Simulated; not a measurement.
`[CH3][Y]([CH3])[OH]` + H–F → `[CH3][Y]([OH])[F]` + CH₄ at 600 K and 1 bar (ligand exchange at a Y–C bond).

Program: an electronic-structure code. Geometries: PBE0-D4/def2-TZVP. ΔE: electronic, gas phase. CBS: MP2 limit from def2 TZ/QZ plus the TZ coupled-cluster correction, frozen cores. This one scheme is used for every species. def2 core potentials past Kr. For Y outer-core shells are correlated without core-valence functions, which leaves a few kJ/mol of doubt a bond. One conformer a species, not always the lowest.

| species | CCSD(T)/CBS energy (Eh) | H − E (kJ/mol) | S (J/(mol·K)) |
| --- | --- | --- | --- |
| `[CH3][Y]([CH3])[OH]` | -193.78963 | 279.0 | 526.2 |
| H–F | -100.39570 | 42.3 | 194.0 |
| `[CH3][Y]([OH])[F]` | -253.82257 | 183.2 | 460.3 |
| CH₄ | -40.46206 | 140.4 | 215.7 |

H − E and S are ideal-gas, rigid-rotor, harmonic terms from PBE0-D4/def2-TZVP, for one conformer and one mirror image of each species. 1 Eh = 2625.50 kJ/mol, R = 8.31446 J/(mol·K).

By hand: ΔE, ΔH, ΔS and ΔG.

ΔE = (-253.82257) + (-40.46206) − (-193.78963) − (-100.39570) = -0.09930 Eh = -260.7 kJ/mol. Δ(H − E) = 183.2 + 140.4 − 279.0 − 42.3 = 2.3, so ΔH = -258.4 kJ/mol. ΔS = 460.3 + 215.7 − 526.2 − 194.0 = -44.2 J/(mol·K). ΔG = -258.4 − 600 × (-44.2)/1000 = -231.9 kJ/mol.

By hand: the equilibrium constant, and the temperature at which ΔG would vanish if ΔH and ΔS stayed fixed.

log₁₀ K = −ΔG/(RT ln 10) = 20.2. ΔG = 0 at ΔH/ΔS = 5846 K, far beyond where these terms or the molecules hold.

ΔH outweighs TΔS. A doubt of 5 kJ/mol in ΔE shifts log₁₀ K by 0.4 here. Other conformers and mirror images would add mixing entropy, several J/(mol·K) or more a flexible species. Modes under 60 cm⁻¹, often nearly free rotors, make the harmonic entropy too high. These are equilibria of isolated gas molecules and say nothing of rates. Largest T1 diagnostic: 0.014 (customary marks: 0.02 for closed shells, 0.045 for open ones).

Wall-clock times of runs on species here (2 to 11 atoms): PBE0-D4/def2-TZVP relaxation (4 runs), 0.76 to 33 s each; PBE0-D4/def2-TZVP vibrational analysis (4 runs), 1.2 s to 1.8 min each. They ran on 2 to 4 threads of Arm Neoverse V1 (where recorded). Some hosts were shared with other jobs. The program was a development build.
